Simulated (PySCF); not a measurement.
PySCF input file for CH3FOSe, SMILES CO[Se]F, HF/def2-TZVP. Geometry optimised at PBE0-D3(BJ)/def2-SVP. One conformer was computed; it need not be the lowest.

```python
import numpy as np
from pyscf import gto, scf, dft, lo
from pyscf.data import radii
from pyscf.prop.polarizability import rks as pol

mol = gto.M(
    atom='''
    Se    0.00383500    0.38753029    0.54934524
    F    -1.67626852    0.12096892    0.06535437
    O     0.77396183   -0.93304573   -0.32942871
    C     0.95545954   -0.76411429   -1.72575146
    H     1.45023403    0.19275821   -1.96100461
    H     1.59043030   -1.59721108   -2.05956471
    H    -0.00908973   -0.81124554   -2.25541974
    ''',
    basis='def2-TZVP',
    charge=0,
    spin=0,
    max_memory=1600,
    verbose=4,
)
mf = scf.RHF(mol).density_fit(auxbasis='def2-universal-jkfit')
mf.conv_tol = 1e-10
mf.max_cycle = 100
mf.kernel()
mf.analyze()

# [left out here: the lines that compute and print the populations, bond orders and multipoles]
```

It prints:

```
[...]
MO #40  energy= 0.3571972680059    occ= 0
MO #41  energy= 0.369073777052925  occ= 0
MO #42  energy= 0.431245830530797  occ= 0
MO #43  energy= 0.441605866939936  occ= 0
MO #44  energy= 0.461742325933824  occ= 0
MO #45  energy= 0.491162861690909  occ= 0
MO #46  energy= 0.517082509589867  occ= 0
MO #47  energy= 0.53037232270785   occ= 0
MO #48  energy= 0.574727855147056  occ= 0
MO #49  energy= 0.597926054750012  occ= 0
MO #50  energy= 0.631631111344374  occ= 0
MO #51  energy= 0.660550673776342  occ= 0
MO #52  energy= 0.684082032240045  occ= 0
MO #53  energy= 0.748230762057778  occ= 0
MO #54  energy= 0.760809754507911  occ= 0
MO #55  energy= 0.798937582356644  occ= 0
MO #56  energy= 0.830169709232456  occ= 0
MO #57  energy= 0.858393927379429  occ= 0
MO #58  energy= 0.900528872771017  occ= 0
MO #59  energy= 0.928293791620711  occ= 0
MO #60  energy= 0.961944386424216  occ= 0
MO #61  energy= 1.04434013734779   occ= 0
MO #62  energy= 1.12174629090781   occ= 0
MO #63  energy= 1.12788315844339   occ= 0
MO #64  energy= 1.17058387525288   occ= 0
MO #65  energy= 1.23953428429841   occ= 0
MO #66  energy= 1.33310323355324   occ= 0
MO #67  energy= 1.33920374533811   occ= 0
MO #68  energy= 1.37237118470008   occ= 0
MO #69  energy= 1.38961392632617   occ= 0
MO #70  energy= 1.41224249538461   occ= 0
MO #71  energy= 1.5040069377462    occ= 0
MO #72  energy= 1.51121345631581   occ= 0
MO #73  energy= 1.56187041813001   occ= 0
MO #74  energy= 1.58321319679676   occ= 0
MO #75  energy= 1.62322365345408   occ= 0
MO #76  energy= 1.64268620007778   occ= 0
MO #77  energy= 1.64603911423491   occ= 0
MO #78  energy= 1.68361978346848   occ= 0
MO #79  energy= 1.71788138009521   occ= 0
MO #80  energy= 1.76741570098899   occ= 0
MO #81  energy= 1.80889566456485   occ= 0
MO #82  energy= 1.84476068440099   occ= 0
MO #83  energy= 1.87162327593151   occ= 0
MO #84  energy= 1.95005623871617   occ= 0
MO #85  energy= 2.06496026599481   occ= 0
MO #86  energy= 2.06853215773241   occ= 0
MO #87  energy= 2.11003786203246   occ= 0
MO #88  energy= 2.16106141493311   occ= 0
MO #89  energy= 2.20541493734613   occ= 0
MO #90  energy= 2.25578121994404   occ= 0
MO #91  energy= 2.3012318525034    occ= 0
MO #92  energy= 2.3383110778846    occ= 0
MO #93  energy= 2.41629492134119   occ= 0
MO #94  energy= 2.44375879806271   occ= 0
MO #95  energy= 2.45542893443197   occ= 0
MO #96  energy= 2.56192076596419   occ= 0
MO #97  energy= 2.59029192921123   occ= 0
MO #98  energy= 2.62120511370636   occ= 0
MO #99  energy= 2.66728871599618   occ= 0
MO #100 energy= 2.67981580476185   occ= 0
MO #101 energy= 2.71348665784776   occ= 0
MO #102 energy= 2.81015928475866   occ= 0
MO #103 energy= 2.82692332212419   occ= 0
MO #104 energy= 2.93041539309445   occ= 0
MO #105 energy= 2.97662125751468   occ= 0
MO #106 energy= 3.05727355920509   occ= 0
MO #107 energy= 3.18219014717266   occ= 0
MO #108 energy= 3.31239584722038   occ= 0
MO #109 energy= 3.36607690907561   occ= 0
MO #110 energy= 3.41962419208947   occ= 0
MO #111 energy= 3.53117641408735   occ= 0
MO #112 energy= 3.6271577369712    occ= 0
MO #113 energy= 3.63243522428265   occ= 0
MO #114 energy= 3.64405122071152   occ= 0
MO #115 energy= 3.68320432235813   occ= 0
MO #116 energy= 3.72175001360721   occ= 0
MO #117 energy= 3.77307429465844   occ= 0
MO #118 energy= 3.841830263093     occ= 0
MO #119 energy= 3.85751075298509   occ= 0
MO #120 energy= 3.87694941793465   occ= 0
MO #121 energy= 3.91827661590969   occ= 0
MO #122 energy= 3.95131893781798   occ= 0
MO #123 energy= 3.9629175195749    occ= 0
MO #124 energy= 4.00586252700359   occ= 0
MO #125 energy= 4.11488228460652   occ= 0
MO #126 energy= 4.184728266912     occ= 0
MO #127 energy= 4.48883918797288   occ= 0
MO #128 energy= 4.55270408087441   occ= 0
MO #129 energy= 4.68468149676989   occ= 0
MO #130 energy= 4.78595645840806   occ= 0
MO #131 energy= 4.86058465707545   occ= 0
MO #132 energy= 5.62284379993137   occ= 0
MO #133 energy= 5.64603869214213   occ= 0
MO #134 energy= 5.80434781103384   occ= 0
MO #135 energy= 5.84939987096592   occ= 0
MO #136 energy= 6.15902057316025   occ= 0
MO #137 energy= 6.26040191276466   occ= 0
MO #138 energy= 6.34484277544413   occ= 0
MO #139 energy= 6.96719299015188   occ= 0
MO #140 energy= 6.98796658488581   occ= 0
MO #141 energy= 7.18991958175254   occ= 0
MO #142 energy= 7.20921025471398   occ= 0
MO #143 energy= 7.39934070567024   occ= 0
MO #144 energy= 7.40375500638549   occ= 0
MO #145 energy= 7.41289269873643   occ= 0
MO #146 energy= 7.41455149207114   occ= 0
MO #147 energy= 7.45910317260254   occ= 0
MO #148 energy= 7.47260399324428   occ= 0
MO #149 energy= 7.50138608440346   occ= 0
MO #150 energy= 7.54233105310046   occ= 0
MO #151 energy= 7.77242726294447   occ= 0
MO #152 energy= 8.89990765712031   occ= 0
MO #153 energy= 8.90885233952338   occ= 0
MO #154 energy= 9.07761481823641   occ= 0
MO #155 energy= 9.10585450637944   occ= 0
MO #156 energy= 9.51218464870889   occ= 0
MO #157 energy= 23.3486128735362   occ= 0
MO #158 energy= 45.2481059316882   occ= 0
MO #159 energy= 58.5780285633533   occ= 0
 ** Mulliken pop on meta-lowdin orthogonal AOs  **
 ** Mulliken pop  **
pop of  0 Se 1s           1.99997
pop of  0 Se 2s           1.99974
pop of  0 Se 3s           1.99908
pop of  0 Se 4s           1.79565
pop of  0 Se 5s           0.00534
pop of  0 Se 6s           0.00154
pop of  0 Se 2px          1.99999
pop of  0 Se 2py          1.99999
pop of  0 Se 2pz          1.99999
pop of  0 Se 3px          1.99986
pop of  0 Se 3py          1.99992
pop of  0 Se 3pz          1.99993
pop of  0 Se 4px          0.48573
pop of  0 Se 4py          1.23092
pop of  0 Se 4pz          1.54306
pop of  0 Se 5px          0.01294
pop of  0 Se 5py          0.00709
pop of  0 Se 5pz          0.00424
pop of  0 Se 6px          0.00139
pop of  0 Se 6py          0.00071
pop of  0 Se 6pz          0.00042
pop of  0 Se 3dxy         1.99992
pop of  0 Se 3dyz         1.99992
pop of  0 Se 3dz^2        1.99993
pop of  0 Se 3dxz         1.99993
pop of  0 Se 3dx2-y2      1.99991
pop of  0 Se 4dxy         0.00918
pop of  0 Se 4dyz         0.00900
pop of  0 Se 4dz^2        0.00635
pop of  0 Se 4dxz         0.00758
pop of  0 Se 4dx2-y2      0.01195
pop of  0 Se 5dxy         0.00051
pop of  0 Se 5dyz         0.00030
pop of  0 Se 5dz^2        0.00066
pop of  0 Se 5dxz         0.00051
pop of  0 Se 5dx2-y2      0.00103
pop of  0 Se 6dxy         0.00005
pop of  0 Se 6dyz         0.00003
pop of  0 Se 6dz^2        0.00002
pop of  0 Se 6dxz         0.00004
pop of  0 Se 6dx2-y2      0.00004
pop of  0 Se 4f-3         0.00160
pop of  0 Se 4f-2         0.00066
pop of  0 Se 4f-1         0.00059
pop of  0 Se 4f+0         0.00070
pop of  0 Se 4f+1         0.00086
pop of  0 Se 4f+2         0.00110
pop of  0 Se 4f+3         0.00110
pop of  1 F 1s            1.99999
pop of  1 F 2s            1.91127
pop of  1 F 3s            0.00178
pop of  1 F 4s            0.00074
pop of  1 F 5s            0.00004
pop of  1 F 2px           1.67483
pop of  1 F 2py           1.96654
pop of  1 F 2pz           1.95674
pop of  1 F 3px           0.00088
pop of  1 F 3py           0.00250
pop of  1 F 3pz           0.00285
pop of  1 F 4px           0.00247
pop of  1 F 4py           0.00090
pop of  1 F 4pz           0.00098
pop of  1 F 3dxy          0.00142
pop of  1 F 3dyz          0.00017
pop of  1 F 3dz^2         0.00093
pop of  1 F 3dxz          0.00182
pop of  1 F 3dx2-y2       0.00281
pop of  1 F 4dxy          0.00019
pop of  1 F 4dyz          0.00003
pop of  1 F 4dz^2         0.00014
pop of  1 F 4dxz          0.00025
pop of  1 F 4dx2-y2       0.00043
pop of  1 F 4f-3          0.00005
pop of  1 F 4f-2          0.00001
pop of  1 F 4f-1          0.00000
pop of  1 F 4f+0          0.00003
pop of  1 F 4f+1          0.00005
pop of  1 F 4f+2          0.00005
pop of  1 F 4f+3          0.00008
pop of  2 O 1s            1.99999
pop of  2 O 2s            1.68252
pop of  2 O 3s            0.00354
pop of  2 O 4s            0.00153
pop of  2 O 5s            0.00007
pop of  2 O 2px           1.79547
pop of  2 O 2py           1.67877
pop of  2 O 2pz           1.39729
pop of  2 O 3px           0.00548
pop of  2 O 3py           0.00456
pop of  2 O 3pz           0.00314
pop of  2 O 4px           0.00191
pop of  2 O 4py           0.00257
pop of  2 O 4pz           0.00130
pop of  2 O 3dxy          0.00398
pop of  2 O 3dyz          0.00279
pop of  2 O 3dz^2         0.00322
pop of  2 O 3dxz          0.00051
pop of  2 O 3dx2-y2       0.00263
pop of  2 O 4dxy          0.00043
pop of  2 O 4dyz          0.00025
pop of  2 O 4dz^2         0.00009
pop of  2 O 4dxz          0.00008
pop of  2 O 4dx2-y2       0.00029
pop of  2 O 4f-3          0.00008
pop of  2 O 4f-2          0.00016
pop of  2 O 4f-1          0.00009
pop of  2 O 4f+0          0.00034
pop of  2 O 4f+1          0.00013
pop of  2 O 4f+2          0.00010
pop of  2 O 4f+3          0.00012
pop of  3 C 1s            1.99999
pop of  3 C 2s            1.01507
pop of  3 C 3s            0.00398
pop of  3 C 4s            0.00167
pop of  3 C 5s            0.00009
pop of  3 C 2px           1.11458
pop of  3 C 2py           1.11902
pop of  3 C 2pz           0.74915
pop of  3 C 3px           0.00385
pop of  3 C 3py           0.00399
pop of  3 C 3pz           0.00673
pop of  3 C 4px           0.00082
pop of  3 C 4py           0.00069
pop of  3 C 4pz           0.00059
pop of  3 C 3dxy          0.00243
pop of  3 C 3dyz          0.00197
pop of  3 C 3dz^2         0.00456
pop of  3 C 3dxz          0.00382
pop of  3 C 3dx2-y2       0.00198
pop of  3 C 4dxy          0.00026
pop of  3 C 4dyz          0.00018
pop of  3 C 4dz^2         0.00019
pop of  3 C 4dxz          0.00007
pop of  3 C 4dx2-y2       0.00019
pop of  3 C 4f-3          0.00005
pop of  3 C 4f-2          0.00008
pop of  3 C 4f-1          0.00007
pop of  3 C 4f+0          0.00114
pop of  3 C 4f+1          0.00029
pop of  3 C 4f+2          0.00006
pop of  3 C 4f+3          0.00103
pop of  4 H 1s            0.89960
pop of  4 H 2s            0.00546
pop of  4 H 3s            0.00212
pop of  4 H 2px           0.00039
pop of  4 H 2py           0.00124
pop of  4 H 2pz           0.00019
pop of  5 H 1s            0.87725
pop of  5 H 2s            0.00623
pop of  5 H 3s            0.00218
pop of  5 H 2px           0.00050
pop of  5 H 2py           0.00091
pop of  5 H 2pz           0.00021
pop of  6 H 1s            0.88973
pop of  6 H 2s            0.00595
pop of  6 H 3s            0.00224
pop of  6 H 2px           0.00132
pop of  6 H 2py           0.00005
pop of  6 H 2pz           0.00046
 [note: PySCF takes these on meta-Lowdin orbitals]
 ** Mulliken atomic charges  **
charge of    0Se =      0.85906
charge of    1F =     -0.53097
charge of    2O =     -0.59344
charge of    3C =     -0.03860
charge of    4H =      0.09100
charge of    5H =      0.11271
charge of    6H =      0.10024
Dipole moment(X, Y, Z, Debye):  1.95362,  0.86247, -0.96494
Mulliken charges [ 0.5758 -0.4054 -0.426  -0.0985  0.1068  0.122   0.1253] spin [0. 0. 0. 0. 0. 0. 0.]
lowdin charges [ 0.5075 -0.2941 -0.1567 -0.357   0.0931  0.1065  0.1007] spin [0. 0. 0. 0. 0. 0. 0.]
meta_lowdin charges [ 0.8591 -0.531  -0.5934 -0.0386  0.091   0.1127  0.1002] spin [0. 0. 0. 0. 0. 0. 0.]
IAO charges [ 0.888  -0.5469 -0.6099 -0.1193  0.1176  0.1425  0.1281] spin [0. 0. 0. 0. 0. 0. 0.]
bond order Se1-F2: Mayer 0.784, Wiberg (Lowdin) 1.382
bond order Se1-O3: Mayer 1.002, Wiberg (Lowdin) 1.519
bond order Se1-C4: Mayer 0.024, Wiberg (Lowdin) 0.222
bond order O3-C4: Mayer 0.863, Wiberg (Lowdin) 1.526
bond order C4-H5: Mayer 0.984, Wiberg (Lowdin) 0.948
bond order C4-H6: Mayer 0.978, Wiberg (Lowdin) 0.940
bond order C4-H7: Mayer 0.986, Wiberg (Lowdin) 0.949
dipole / D [ 1.9536  0.8625 -0.9649] traceless quadrupole (Buckingham) / D A [[-3.5754  0.3682 -2.145 ]
 [ 0.3682 -1.1971  4.4308]
 [-2.145   4.4308  4.7726]]
ESP charges [ 0.293  -0.2352 -0.2614 -0.0536  0.0647  0.1     0.0925]
Isotropic polarizability 39.0048500197
Polarizability anisotropy 4.84631581848
 [note: in bohr^3. PySCF forms this from the diagonal elements only, so it depends on the axes; the off-diagonal elements here (xy -3.22, xz -4.15, yz 6.27) make the true, rotation-invariant anisotropy much larger]
```

The calculation finished and met its thresholds.
